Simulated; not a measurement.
Reactions of C2H8GeN2 (`C[N](C)[Ge][NH2]`).

Calculated with an electronic-structure code (gas phase, PBE0-D4/def2-TZVP geometries, no zero-point term in ΔE). CCSD(T)/CBS is the MP2 limit (def2-TZVPP, def2-QZVPP) plus CCSD(T) − MP2 in def2-TZVPP, frozen cores. This one scheme is used for every species, atoms too. For atomizations the MP2-based limit and the directly extrapolated one differ by several kJ/mol either way, and by 10 to 25 for some Ge, Se and Sn compounds, so smaller differences from it don't rank the levels. DFT in def2-TZVPP. B3LYP here is the variant with VWN-RPA as its local correlation; programs differ in this. No spin–orbit coupling; open shells (•) take unrestricted orbitals. Spin–orbit coupling would lower the free atoms: a little for C; clearly for Ge. Bonds to Ge are less sure, by a few kJ/mol each and by 10 to 20 or more in all where they break to atoms, as the def2 sets lack core-valence functions. Scalar relativity is left out up to krypton. Each species was taken in one conformer, which may not be the lowest.

```csv
reaction,ωB97X-V (eV),B3LYP-D4 (eV),LDA (SPW92) (eV),PBE0-D4 (eV)
`C[N](C)[Ge][NH2]` → `[NH2][GeH]` + `C=NC`,1.87,1.76,2.27,1.94
`C[N](C)[Ge][NH2]` + `CNC` → `C[N](C)[Ge][N](C)C` + NH₃,0.10,0.05,0.02,0.07
`C[N](C)[Ge][NH2]` + H–F → `C[N](C)[Ge][F]` + NH₃,-0.83,-0.83,-0.71,-0.74
`C[N](C)[Ge][NH2]` + H–F → `[NH2][Ge][F]` + `CNC`,-0.73,-0.67,-0.51,-0.61
`C[N](C)[Ge][NH2]` + H₂ → `C[N](C)[GeH]` + NH₃,0.34,0.35,0.37,0.31
`C[N](C)[Ge][NH2]` + H₂S → `[NH2][Ge][SH]` + `CNC`,-0.40,-0.42,-0.35,-0.47
`C[N](C)[Ge][NH2]` + HCl → `C[N](C)[Ge][Cl]` + NH₃,-0.84,-0.91,-0.82,-0.90
`C[N](C)[Ge][NH2]` + `[SiH3]N[SiH3]` → `[NH2][Ge][N]([SiH3])[SiH3]` + `CNC`,-0.07,-0.07,-0.01,-0.09
`C[N](C)[Ge][NH2]` → 2 C• + Ge• + 8 H• + 2 N•,48.75,48.81,55.92,48.63
`C[N](C)[Ge][NH2]` + `O[SiH3]` → `[NH2][Ge][O][SiH3]` + `CNC`,-0.46,-0.44,-0.27,-0.39
```

**Question.** Give the CCSD(T)/CBS values in the same order. (Estimate.)

**Answer.** The calculation gave: 1.86, 0.03, -0.71, -0.54, 0.34, -0.37, -0.86, -0.08, 48.61, -0.38 eV.

Largest T1 diagnostic: 0.016, for `C[N](C)[GeH]`.

Wall times of runs on species here (2 to 19 atoms): PBE0-D4/def2-TZVPP single point (19 runs), 0.05 to 12 s each on 2 to 4 threads, plus one NVIDIA H100 GPU for one of the runs; wB97X-V/def2-TZVPP single point (19 runs), 0.15 to 22 s each on 2 to 4 threads, plus one NVIDIA H100 GPU for one of the runs; MP2/def2-QZVPP single point (12 runs), 4.3 to 67 s each on 2 to 4 threads, plus one NVIDIA H100 GPU for one of the runs; PBE0-D4/def2-TZVP vibrational analysis (18 runs), 0.15 s to 8.3 min each on 2 to 4 threads. They ran on various AMD EPYC, Arm Neoverse and Intel Xeon processors (where recorded). Some hosts and some GPUs were shared, so the times are rough. The program was a development build.
